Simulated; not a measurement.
All-electron atom: No0.25+ in [Hg] 5f14 7s2 6p(up 3, down 2.75) (fractional occupations, a model configuration). All-electron calculation, scalar-relativistic Kohn-Sham, LDA (Slater exchange, Perdew-Wang correlation), spin-polarised, spherical densities, finite nucleus; Fermi nuclear charge, rms radius 5.9 fm (estimated from 0.836 A^(1/3) + 0.57 fm). Program: a radial shooting solver on a logarithmic mesh with Libxc functionals.

Radial electron density D(r) = 4 pi r^2 rho(r):

```
   r/bohr * D(r) (the largest magnitude, 207, reaches the edge; | marks zero)
0.0005778 |    *
0.0006781 |     *
0.0007958 |       *
0.0009338 |         *
 0.001096 |          *
 0.001286 |             *
 0.001509 |               *
 0.001771 |                  *
 0.002078 |                     *
 0.002439 |                        *
 0.002862 |                            *
 0.003359 |                               *
 0.003941 |                                  *
 0.004625 |                                     *
 0.005428 |                                       *
 0.006319 |                                        *
 0.007415 |                                        *
 0.008702 |                                       *
  0.01021 |                                     *
  0.01198 |                                   *
  0.01406 |                                  *
   0.0165 |                                   *
  0.01937 |                                     *
  0.02273 |                                          *
  0.02667 |                                                *
   0.0313 |                                                    *
  0.03673 |                                                      *
   0.0431 |                                                    *
  0.05058 |                                               *
  0.05936 |                                           *
  0.06965 |                                           *
  0.08174 |                                                *
  0.09592 |                                                    *
   0.1126 |                                                    *
   0.1321 |                                             *
    0.155 |                                     *
   0.1819 |                                  *
   0.2135 |                                     *
   0.2505 |                                        *
    0.294 |                                   *
    0.345 |                         *
   0.4049 |                 *
   0.4751 |              *
   0.5575 |              *
   0.6543 |             *
   0.7678 |           *
    0.901 |        *
    1.049 |      *
    1.231 |    *
    1.445 |  *
    1.695 | *
    1.989 |*
    2.334 |*
     2.74 *
    3.215 *
    3.773 *
    4.427 *
    5.195 *
    6.097 *
    7.155 *
    8.396 *
    9.853 *
    11.56 *
```

D(r) has 5 maxima, at r = 0.00685, 0.0361, 0.103, 0.247, 0.562 bohr, and minima at 0.0145, 0.0643, 0.179, 0.502 bohr, inside which lie 1.80, 10.71, 30.33, 63.52 electrons.

The calculation behind this took 0.47 s (wall time) on one thread (processor not recorded).
